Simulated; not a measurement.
Reactions of C₄H₇ClSi, SMILES `C=C=C([SiH3])CCl`.

Isolated molecules relaxed with PBE0-D4/def2-TZVP; ΔE leaves out vibrations. CCSD(T)/CBS adds triple-zeta CCSD(T) − MP2 to the extrapolated MP2 energy (def2 sets, frozen cores). This one scheme is used for every species. For Ge outer-core shells are correlated without core-valence functions, which leaves a few kJ/mol of doubt a bond. Scalar relativity is left out up to krypton. Each species was taken in one conformer, which may not be the lowest.

Task: Order these by ΔE at CCSD(T)/CBS, lowest first. (Estimate.)
A. `C=C=C([SiH3])CCl` + `N[SiH2]F` → `F[SiH2]N[SiH3]` + `C=C=CCCl`
B. `C=C=C([SiH3])CCl` + H₂ → `C=C=CCCl` + SiH₄
C. `C=C=C([SiH3])CCl` → `C=C1[SiH2]CC1Cl`
D. `C=C=C([SiH3])CCl` + `[OH][GeH2][F]` → `[F][GeH2][O][SiH3]` + `C=C=CCCl`

Result: D (-89.6 kJ/mol), C (-62.1 kJ/mol), A (-42.7 kJ/mol), B (-10.5 kJ/mol).

Largest T1 diagnostic: 0.012, for `[F][GeH2][O][SiH3]`.

Wall-clock times of runs on species here: PBE0-D4/def2-TZVP vibrational analysis (6 runs), 0.15 to 96 s each. They ran on 2 to 4 threads of AMD EPYC 7R13 (where recorded), plus one NVIDIA H100 GPU for one of the runs. Some shared hosts and GPUs; development build.
